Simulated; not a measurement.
Results of a calculation; reference values are marked as such.
Exchange energies: the exact (Fock) value of the Kohn-Sham orbitals and density-functional approximations, in hartree. Species: Ti4+ [Ar]; Xe [Xe]; Si2+ [Ne] 3s2; Ra+ [Rn] 7s1. Level of theory: non-relativistic Kohn-Sham, exchange-only LDA, spin-polarised, spherical densities, point nucleus (a radial shooting solver on a logarithmic mesh with Libxc functionals). Every spin shell is full or empty, so the densities are truly spherical. Functionals are evaluated on that one density, not self-consistently.

functional      Ti4+        Xe      Si2+       Ra+
exact       -39.5934  -178.876  -19.6784  -401.045
LDA          -36.716   -170.45   -18.045   -386.28
B88          -39.591   -178.90   -19.699   -401.14
PW86         -39.726   -178.45   -19.818   -399.21
WC           -39.030   -177.38   -19.365   -398.51
B86b         -39.610   -178.84   -19.721   -400.87
APBE         -39.793   -179.38   -19.828   -401.81
revTPSS      -39.361   -177.20   -19.618   -397.31
SCAN         -39.712   -179.14   -19.735   -401.07
r2SCAN       -39.594   -178.65   -19.688   -400.10
Tao-Mo       -39.476   -177.39   -19.685   -397.56
TASK         -38.461   -174.93   -19.081   -393.87
MVS          -39.524   -178.97   -19.632   -401.14

Run times: 4 timed runs behind this took 0.16 to 0.46 s of wall time each, on one thread (processor not recorded).
